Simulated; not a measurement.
`C[Si](C)(F)[SeH]` + NH₃ → `C[Si](C)(N)F` + H₂Se  (ligand exchange at the Si–Se bond)

Gas-phase electronic energies from the program, PBE0-D4/def2-TZVP geometries. CCSD(T)/CBS is the MP2 limit (def2-TZVPP, def2-QZVPP) plus CCSD(T) − MP2 in def2-TZVPP, frozen cores. This one scheme is used for every species. DFT in def2-TZVPP. For Se outer-core shells are correlated without core-valence functions, which leaves a few kJ/mol of doubt a bond. Scalar relativity is left out up to krypton. One conformer a species, not always the lowest.

`C[Si](C)(F)[SeH]`:

Z-matrix (Å, degrees):
```
C
Si 1 1.854
H 1 1.092 2 110.6
H 1 1.093 2 110.6 3 -119.8
H 1 1.094 2 110.6 3 120.5
C 2 1.854 1 112.7 3 -176.9
F 2 1.605 1 108.4 3 -56.8
Se 2 2.288 1 111.8 3 56.1
H 6 1.091 2 110.6 1 176.9
H 6 1.094 2 110.5 1 56.5
H 6 1.093 2 110.6 1 -63.3
H 8 1.469 2 91.7 1 64.6
```

NH₃:

Z-matrix (Å, degrees):
```
N
H 1 1.013
H 1 1.013 2 107.1
H 1 1.013 2 107.1 3 -114.5
```

`C[Si](C)(N)F`:

Z-matrix (Å, degrees):
```
C
Si 1 1.856
H 1 1.093 2 110.9
H 1 1.092 2 111.1 3 -120.2
H 1 1.092 2 110.7 3 119.3
C 2 1.856 1 114.8 3 179.0
N 2 1.707 1 108.9 3 56.6
F 2 1.615 1 106.0 3 -64.5
H 6 1.093 2 110.9 1 -178.9
H 6 1.092 2 111.1 1 -58.7
H 6 1.092 2 110.7 1 61.8
H 7 1.007 2 120.9 1 -43.3
H 7 1.007 2 120.9 1 169.1
```

H₂Se:

Cartesian coordinates in Å:
```
Se 0.347 0.590 0.007
H -0.273 -0.224 -1.044
H -0.074 -0.366 1.037
```

```
         level  ΔE (kJ/mol)
   LDA (SPW92)         -7.3
       r2SCANh         -3.7
MP2/def2-QZVPP          1.2
  HF/CBS(def2)        -16.5
```

What does CCSD(T)/CBS give? (An estimate is asked.)

The calculation gave: -1.5 kJ/mol. The listed levels differ from it by -5.8, -2.2, 2.7, -15.0 kJ/mol.

Largest T1 diagnostic among the species: 0.010.

At CCSD(T), def2-SVP lies −11.8 kJ/mol from the extrapolated value and def2-TZVPP −4.5 kJ/mol. The D4 term adds +4.4 kJ/mol with B3LYP and +2.5 kJ/mol with PBE0; it sums over pairs of atoms, weighted by their polarisabilities, and B3LYP, whose exchange is more repulsive, gets the larger term. In def2-TZVPP, CCSD(T) changes the Hartree–Fock value by +9.6 kJ/mol (the triples alone add +2.4 kJ/mol) and MP2 changes it by +14.5 kJ/mol.

B3LYP here is the variant with VWN-RPA as its local correlation; programs differ in this.

CCSD(T)/CBS has its own doubt, a few kJ/mol and more with outer-core shells, so smaller differences from it don't rank the levels.

Wall times of runs on species here (3 to 13 atoms): CCSD(T)/def2-SVP single point (4 runs), 0.51 to 4.4 s each on 2 to 4 threads, plus one NVIDIA H100 GPU for one of the runs; CCSD(T)/def2-TZVPP single point (4 runs), 1.4 s to 2.1 min each on 2 to 4 threads, plus one NVIDIA H100 GPU for one of the runs; CCSD(T)/def2-QZVPP single point (2 runs), 7.5 to 10 s each on 2 threads; PBE0-D4/def2-TZVP vibrational analysis (4 runs), 4.5 s to 2.5 min each on 2 to 4 threads, plus one NVIDIA H100 GPU for one of the runs. They ran on AMD EPYC 7R13 or Intel Xeon at 2.8 GHz. The hosts and some GPUs were shared, and the program was a development build.
